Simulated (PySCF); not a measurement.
## `C[C@H]([GeH3])[GeH2][PH2]`, C$_{2}$H$_{11}$Ge$_{2}$P

Geometry:
| atom | x (Å) | y (Å) | z (Å) |
| --- | --- | --- | --- |
| C1 | -0.159 | -1.336 | -0.978 |
| C2 | -0.466 | -0.591 | 0.322 |
| Ge3 | -1.467 | 1.069 | 0.001 |
| Ge4 | 1.168 | -0.251 | 1.361 |
| P5 | 2.530 | 1.138 | 0.079 |
| H6 | 0.510 | -0.751 | -1.630 |
| H7 | 0.338 | -2.301 | -0.787 |
| H8 | -1.074 | -1.549 | -1.555 |
| H9 | -1.112 | -1.208 | 0.971 |
| H10 | -2.810 | 0.741 | -0.683 |
| H11 | -0.655 | 1.995 | -0.927 |
| H12 | -1.737 | 1.804 | 1.328 |
| H13 | 1.925 | -1.581 | 1.572 |
| H14 | 0.822 | 0.362 | 2.735 |
| H15 | 1.919 | 2.340 | 0.549 |
| H16 | 3.576 | 1.187 | 1.049 |

Method: GIAO KT2/ANO-RCC-VDZP magnetisability, rotational g tensor and spin-rotation constants, non-relativistic, gas phase (PySCF). Geometry: PBE0-D3(BJ)/def2-SVP.

The calculation is non-relativistic, which matters for the atoms heavier than Zn.

Task: What are the magnetisability and the molar susceptibility?

Result: Isotropic -1763 × 10⁻³⁰ J/T², or -106.2 × 10⁻⁶ cm³/mol; principal values -1812, -1766, -1712 × 10⁻³⁰ J/T², anisotropy 87 × 10⁻³⁰ J/T² (root of half the summed squared differences of the principal values). The susceptibility is in cgs units.

Task: Split it along the inertial axes a, b, c into diamagnetic and paramagnetic parts about the centre of mass, with the quadrupole moment.

Result: 
| axis | χ (10⁻⁶ cm³/mol) | diamagnetic (10⁻⁶ cm³/mol) | paramagnetic (10⁻⁶ cm³/mol) | summed x² of all electrons (Å²) | quadrupole Θ (D Å) |
| --- | --- | --- | --- | --- | --- |
| a | -107.5 | -704.7 | 597.2 | 269.8 | -0.03 |
| b | -105.3 | -1432.3 | 1327.0 | 98.3 | +1.68 |
| c | -105.6 | -1561.5 | 1455.9 | 67.8 | -1.65 |

Anisotropies 2χaa − χbb − χcc = -4.1 and 2χbb − χaa − χcc = +2.5 × 10⁻⁶ cm³/mol. Θ is traceless in Buckingham's convention.

Task: And the rotational g tensor?

Result: 
| axis | rotational constant (GHz) | g | nuclear part | electronic part |
| --- | --- | --- | --- | --- |
| a | 2.1079 | -0.0110 | 0.5804 | -0.5914 |
| b | 0.8208 | -0.0055 | 0.5061 | -0.5117 |
| c | 0.7442 | -0.0042 | 0.5048 | -0.5090 |

Asymmetric top; isotopes 12C, 74Ge, 1H, 31P; no vibrational averaging.

The PySCF run behind this (16 atoms in its input) needed 2 min on one thread of Arm Neoverse V1, with a peak memory of 0.74 GiB. The host was shared with other jobs, which can slow a run.
